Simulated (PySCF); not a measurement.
In(H)(Me)2(OH2) (C2H9InO), SMILES O.[InH]([CH3])[CH3] (of its parts, which are bonded in the computed structure), neutral, multiplicity 1.

Coordinates come from a B3LYP-D3(BJ)/def2-SVP optimisation. The structure was generated by enumeration; whether it is a known compound was not checked. The def2 effective core potentials stand for the cores of In; spin–orbit coupling is left out.

All values below come from IEF-PCM-PBE0/def2-SVP run with PySCF 2.14.0.

The values are the electrostatic part of the solvation free energy, E(continuum) − E(gas) at the gas-phase geometry, in a cavity of scaled van der Waals radii (PySCF's table); cavitation and dispersion terms are not included. A continuum can't describe solvent molecules that bind to the metal. In vacuum the orbital gap is 6.56 eV. The dipole moment in vacuum is 3.25 D.

```
solvent              ε  ΔG(elec) (kcal/mol)  dipole (D)  gap (eV)
---------------  -----  -------------------  ----------  --------
water            78.36                 -8.7        3.87      6.99
ethylethanoate    5.99                 -6.8        3.72      6.93
tetrahydrofuran   7.43                 -7.2        3.75      6.94
```
